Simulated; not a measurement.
Reactions of C$_{2}$H$_{10}$AlNSi (`C[NH][Al]([CH3])[SiH3]`).

Computed with an electronic-structure code on PBE0-D4/def2-TZVP structures; ΔE is electronic, products minus reactants. CBS: MP2 limit from def2 TZ/QZ plus the TZ coupled-cluster correction, frozen cores. This one scheme is used for every species, atoms too. Functionals use def2-TZVPP. Open shells (•) are unrestricted, without spin–orbit coupling. Spin–orbit coupling would lower the free atoms: a little for Al, C, Si. Bonds to Br are less sure, by a few kJ/mol each and by 10 to 20 or more in all where they break to atoms, as the def2 sets lack core-valence functions. Scalar relativity is left out up to krypton. One conformer a species, not always the lowest.

```
                                                                       reaction  CCSD(T)/CBS(def2) (eV)
          `C[NH][Al]([CH3])[SiH3]` + CH₃OH → `[CH3][Al]([SiH3])[CH2]O` + CH₃NH₂                       ?
                  `C[NH][Al]([CH3])[SiH3]` + H–F → `C[NH][Al]([CH3])[F]` + SiH₄                       ?
                          `C[NH][Al]([CH3])[SiH3]` → `[CH3][AlH][SiH3]` + `C=N`                    2.35
              `C[NH][Al]([CH3])[SiH3]` + HCl → `[CH3][Al]([SiH3])[Cl]` + CH₃NH₂                   -0.76
                 `C[NH][Al]([CH3])[SiH3]` + HCl → `C[NH][Al]([CH3])[Cl]` + SiH₄                   -1.71
              `C[NH][Al]([CH3])[SiH3]` + HBr → `[CH3][Al]([SiH3])[Br]` + CH₃NH₂                   -0.79
`C[NH][Al]([CH3])[SiH3]` + `CC(=O)Cl` → `CC(=O)[SiH3]` + `C[NH][Al]([CH3])[Cl]`                   -1.57
              `C[NH][Al]([CH3])[SiH3]` + H₂O → `[CH3][Al]([OH])[SiH3]` + CH₃NH₂                   -0.42
                    `C[NH][Al]([CH3])[SiH3]` + H₂ → `[CH3][AlH][SiH3]` + CH₃NH₂                       ?
                       `C[NH][Al]([CH3])[SiH3]` → Al• + 2 C• + 10 H• + N• + Si•                   53.12
```

(1) Fill in the missing values. (Estimate.)

Largest T1 diagnostic: 0.018, for Al•.

## Answers

(1) The program gave: `C[NH][Al]([CH3])[SiH3]` + CH₃OH → `[CH3][Al]([SiH3])[CH2]O` + CH₃NH₂: +1.24 eV; `C[NH][Al]([CH3])[SiH3]` + H–F → `C[NH][Al]([CH3])[F]` + SiH₄: -1.88 eV; `C[NH][Al]([CH3])[SiH3]` + H₂ → `[CH3][AlH][SiH3]` + CH₃NH₂: +0.89 eV.

Wall times of runs on species here (2 to 15 atoms): PBE0-D4/def2-TZVPP single point (19 runs), 0.05 to 4.8 s each; PBE0-D4/def2-TZVP relaxation (19 runs), 0.15 s to 2.1 min each; CCSD(T)/def2-TZVPP single point (19 runs), 0.1 s to 23 min each; PBE0-D4/def2-TZVP vibrational analysis (16 runs), 0.15 s to 3.3 min each. They ran on 2 to 4 threads of various AMD EPYC, Arm Neoverse and Intel Xeon processors (where recorded). Some hosts were shared with other jobs. The program was a development build.
